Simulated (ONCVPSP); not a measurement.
**Which change was made? (Cm, ONCV)**

```
Element                 : Cm
Generator               : ONCVPSP 4.0.1
Type                    : optimised norm-conserving Vanderbilt (ONCV)
Functional              : Wu-Cohen
Relativity              : scalar-relativistic
Frozen core             : [Xe] 4f14 5d10
Valence charge          : 18
Reference configuration : 5f7 6s2 6p6 6d1 7s2
Partial waves           : 6s+7s: rc 2.60 bohr, ncon 4, nbas 8, qcut 4.2 1/bohr, 2 projectors; 6p: rc 1.65 bohr, ncon 4, nbas 7, qcut 4.4 1/bohr, 2 projectors, debl 3.1 Ha; 6d: rc 2.85 bohr, ncon 5, nbas 8, qcut 2.8 1/bohr, 1 projector; 5f: rc 1.10 bohr, ncon 4, nbas 9, qcut 8.7 1/bohr, 2 projectors, debl 3.6 Ha
Local potential         : polynomial inside 1.05 bohr (lpopt 4, dvloc0 2 Ha)
Core correction         : Teter function, fcfact 2.5, rcfact 1.2
```

Cutoffs, loose and tight: the cutoffs (Ha) at which the residual kinetic energy of the hardest occupied pseudo-wave falls to 1 and 0.1 mHa per electron. They do not see the model core or the augmentation charge, which bear on the density cutoff. Test errors are all-electron minus pseudo excitation energies from the reference, over the configurations 5f7 6s2 6p6 6d1 7s1; 5f7 6s2 6p6 6d1 7s0; 5f7 6s2 6p6 6d0 7s0; 5f6 6s2 6p6 6d1 7s2; variants that change the core or the reference have their own tests. The largest error is taken over the tests solved by every variant that gives reliable tests at all, those not shown here included: 5f6 6s2 6p6 6d1 7s2; 5f7 6s2 6p6 6d1 7s0; 5f7 6s2 6p6 6d1 7s1.

The base gives: outcome: generated; cutoff, loose: 275 Ha; cutoff, tight: 318 Ha; bound ghosts: s; GHOST(+) flags above zero: p; largest test error (meV): -55.

Task: After one change the result is: outcome: generated; cutoff, loose: 630 Ha; cutoff, tight: 803 Ha; bound ghosts: s, p, d, f; GHOST(+) flags above zero: s, f; largest test error (meV): +73. Which change was it?
A. f: rc 1.3
B. f: rc 1.44
C. f: rc 1.18
D. f: rc 0.74; local potential polynomial inside 0.74 bohr (lpopt 4, dvloc0 2 Ha)
E. f: rc 0.94; local potential polynomial inside 0.94 bohr (lpopt 4, dvloc0 2 Ha)

Result: D. The others give: f: rc 1.3 → outcome: generated; cutoff, loose: 184 Ha; cutoff, tight: 214 Ha; bound ghosts: s; GHOST(+) flags above zero: p; largest test error (meV): -60 | f: rc 1.44 → outcome: generated; cutoff, loose: 98 Ha; cutoff, tight: 167 Ha; bound ghosts: s; GHOST(+) flags above zero: p; largest test error (meV): -64 | f: rc 1.18 → outcome: generated; cutoff, loose: 234 Ha; cutoff, tight: 267 Ha; bound ghosts: s; GHOST(+) flags above zero: p; largest test error (meV): -56 | f: rc 0.94; local potential polynomial inside 0.94 bohr (lpopt 4, dvloc0 2 Ha) → outcome: failed: oncvpsp: lschvkbb ERROR 4 3 100.

Run times: 6 timed runs behind this (1 unconverged or failed) lasted 1.8 to 6 s of wall time each (median 5.6 s), on one thread (processor not recorded).
